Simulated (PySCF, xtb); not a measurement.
1-butanol (C₄H₁₀O), SMILES CCCCO. The values are those of a single conformer.

Harmonic wavenumbers (cm⁻¹) from GFN2-xTB (xtb) at its own minimum, in rising order: 95, 104, 187, 233, 292, 396, 420, 778, 838, 939, 949, 1030, 1078, 1105, 1128, 1162, 1217, 1221, 1270, 1281, 1287, 1357, 1384, 1416, 1493, 1494, 1500, 1503, 1506, 2849, 2883, 2963, 2979, 2990, 3000, 3035, 3036, 3041, 3565.

Task: What does PBE0-D3(BJ)/def2-SVP run with PySCF give at its own minimum? (Estimate from the structure and the level; the computed values follow.)

Result: 115, 120, 185, 257, 285, 401, 448, 750, 816, 918, 949, 1037, 1089, 1114, 1151, 1186, 1242, 1243, 1302, 1307, 1312, 1384, 1408, 1463, 1468, 1469, 1474, 1484, 1513, 2974, 3011, 3041, 3050, 3056, 3082, 3113, 3141, 3149, 3902. Paired by order, the mean absolute difference is 45 cm⁻¹ and the zero-point energies are 84.4 and 86.4 kcal/mol.
